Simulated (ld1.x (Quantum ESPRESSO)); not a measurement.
Varying the TM potential for Np (Z = 93)

Base potential:

ld1.x (Quantum ESPRESSO) 7.5 input, shortened:

```
&input
   title='Np', zed=93., rel=1, dft='PBE', iswitch=3,
   config='[Rn] 5f4 6d1 7s1 7p0'
 /
 &inputp
   pseudotype=2, tm=.true., lloc=0,
   nlcc=.true., new_core_ps=.true.
 /
4
6P  2  1   6.00   0.00  2.20  2.20  0.0
6D  3  2   1.00   0.00  4.15  4.15  0.0
5F  4  3   4.00   0.00  1.75  1.75  0.0
6S  1  0   2.00   0.00  1.50  1.50  0.0
 &test
   configts(1)='5f4 6s2 6p6 6d1 7s1 7p0'
 /
```

Occupied shells without a wave of their own: 7s. They enter only through the test configuration that unscreens the potential, and ld1.x also counts them in the model core charge.

Cutoffs, loose and tight: the cutoffs (Ry, on a coarse ladder) from which the occupation-weighted sum of valence levels, in a spherical-Bessel basis at the reference potential, stays within 10 and 1 mRy of its value at 400 Ry. They do not see the model core or the augmentation charge, which bear on the density cutoff. Test errors are all-electron minus pseudo excitation energies from the reference, over the configurations 5f4 6s2 6p6 6d1 7s2 7p0; 5f4 6s2 6p6 6d1 7s0 7p0; 5f4 6s2 6p6 6d0 7s0 7p0; 5f5 6s2 6p6 6d1 7s0 7p0; 5f4 6s2 6p6 6d2 7s1 7p0; 5f3 6s2 6p6 6d1 7s2 7p0; 5f4 6s2 6p6 6d1 7s0 7p1. A dash means not determined; rows that change the core or the reference have their own tests.

With those shells counted twice in exchange and correlation these files are broken, and their errors move erratically; no question is asked of them.

The default core radius of the base comes out at 1.08 bohr.

```csv
change,outcome,"cutoff, loose","cutoff, tight",bound ghosts,largest test error (meV)
base,generated,90 Ry,110 Ry,none,-342
wave 5f (bound): rc 1.75 bohr becomes 5f (bound): rc 2.18 bohr,generated,80 Ry,110 Ry,none,-341
wave 6s (bound): rc 1.50 bohr becomes 6s (bound): rc 1.96 bohr,"generated, misses its reference levels by 0.56 eV",90 Ry,100 Ry,none,-1133
wave 6p (bound): rc 2.20 bohr becomes 6p (bound): rc 2.08 bohr,generated,90 Ry,110 Ry,none,-342
local potential all-electron potential smoothed inside 1.25 bohr (lloc = -2),failed: run_pseudo: Errors in PS-KS equation,–,–,–,–
core correction Bessel-smoothed model core inside 1.12 bohr,generated,90 Ry,110 Ry,none,-342
reference 5f4 6s2 6p6 6d1 7s2 7p0,generated,90 Ry,110 Ry,none,-1057
wave 6d (bound): rc 4.15 bohr becomes 6d (bound): rc 3.86 bohr,generated,90 Ry,110 Ry,none,-354
"all radii but the core radius scaled by about 1.33 (s 2.00, p 2.92, d 5.52, f 2.32 bohr)","generated, misses its reference levels by 0.69 eV",70 Ry,80 Ry,none,-1140
local potential all-electron potential smoothed inside 2.15 bohr (lloc = -1),generated,90 Ry,110 Ry,none,-155
wave 6s (bound): rc 1.50 bohr becomes 6s (bound): rc 1.08 bohr,failed: run_pseudo: Errors in PS-KS equation,–,–,–,–
```

Timing: 11 timed runs behind this (2 unconverged or failed) lasted 1.1 to 3.1 s of wall time each (median 2 s), on one thread (processor not recorded).
